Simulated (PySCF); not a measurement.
Consider benzyl alcohol, `OCc1ccccc1` (C7H8O). Atom numbers as in the mapped SMILES `[OH:1][CH2:2][c:3]1[cH:4][cH:5][cH:6][cH:7][cH:8]1`. These are map numbers, not IUPAC locants.

These are calculated values, ωB97X-D3(BJ)/ma-def2-SVP in PySCF (grid level 2) at geometries from GFN2-xTB. The prefix ma- adds one diffuse s and one diffuse p function on all atoms but H. ωB97X-D3(BJ) is ωB97X-V with D3(BJ) in place of VV10. Thermal corrections: GFN2-xTB frequencies, unscaled, ideal gas at 298.15 K and 1 bar, quasi-RRHO entropy.

Question: What are the vertical and the adiabatic ionisation energy for forming the radical cation?

Answer: 9.27 eV vertical and 8.68 eV adiabatic, the latter with zero-point energy.

Question: Where does the unpaired spin of the relaxed radical cation sit?

Answer: C6 (aromatic carbon) 0.41, C3 (aromatic carbon) 0.35, C4 (aromatic carbon) 0.12 (intrinsic atomic orbital populations).

Question: What oxidation potential follows in acetonitrile (IEF-PCM), on the absolute scale?

Answer: In the gas phase ΔG of oxidation is 8.668 eV, and solvation is -31.0 kJ/mol for the parent and -225.9 kJ/mol for the product, so the absolute potential is 6.65 V. The solvent is electrostatics only, on gas-phase structures; the absolute scale refers to an electron at rest in vacuum.

Question: How far is −ε(HOMO) from the vertical value by ΔSCF?

Answer: −ε(HOMO) = 9.50 eV, which is 0.23 eV above the ΔSCF value.

Note: ma-def2-SVP is a small basis, whose errors can reach tens of kJ/mol.

The PySCF run behind this (16 atoms in its input) took 8.3 min of wall time on one thread of Arm Neoverse N1, with a peak memory of 0.81 GiB. The host was shared with other jobs.
